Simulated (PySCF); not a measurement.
tin monoxide (OSn), singlet, at a GFN2-xTB geometry (such geometries of metal compounds can be far from the true shape) (core potentials on Sn); B3LYP/def2-TZVP in PySCF.

Starting point, a job that works:

Input for PySCF:
```python
from pyscf import gto, scf, dft

mol = gto.Mole()
mol.atom = '''
    Sn   -0.000000   -0.000000   -0.248793
    O     0.000000    0.000000    1.554957
'''
mol.basis = 'def2-tzvp'
mol.ecp = {'Sn': 'def2-tzvp'}
mol.charge = 0
mol.spin = 0
mol.verbose = 4
mol.build()

mf = dft.RKS(mol)
mf.xc = 'b3lyp'
mf.kernel()
mf.analyze()
```

It converges to -289.62766 Eh.

Edit:
```diff
 mol.atom = '''
-    Sn   -0.000000   -0.000000   -0.248793
-    O     0.000000    0.000000    1.554957
+Sn    0.00000000    0.00000000    0.74326958
+O     0.00000000    0.00000000    1.55495727
 '''
```

Problem. Predict the outcome of the edited job.

Solution. Atom 1 was placed far too close to atom 2. The run ends without an error, but with the wrong result: -283.52463 Eh against -289.62766 Eh for the correct input (6.10 Eh). Signs: nuclear repulsion 114.74 Eh in place of 51.63 Eh.

Edit:
```diff
 mol.atom = '''
-    Sn   -0.000000   -0.000000   -0.248793
-    O     0.000000    0.000000    1.554957
+Sn   -0.00000000   -0.00000000   -0.24879316
+O     0.00000000    0.00000000
 '''
```

Problem. What happens when this is run?

Solution. The z coordinate of atom 2 was lost. The program stops before any SCF cycle: `ValueError: Coordinates error in O     0.00000000    0.00000000`.

Edit:
```diff
 mol.ecp = {'Sn': 'def2-tzvp'}
-mol.charge = 0
+mol.charge = 1
 mol.spin = 0
```

Problem. Predict the outcome of the edited job.

Solution. The charge was typed as 1. The program stops before any SCF cycle: `RuntimeError: Electron number 29 and spin 0 are not consistent`.

Edit:
```diff
 mol.basis = 'def2-tzvp'
-mol.ecp = {'Sn': 'def2-tzvp'}
 mol.charge = 0
```

Problem. What does the program do after this edit?

Solution. The core potential that belongs to the basis was left out. The run ends without an error, but with the wrong result: -2377.57894 Eh against -289.62766 Eh for the correct input (-2087.95 Eh). Signs: nuclear repulsion 117.35 Eh in place of 51.63 Eh; electrons (alpha, beta) 29, 29 in place of 15, 15; electrons on the grid 58.000 in place of 30.000.
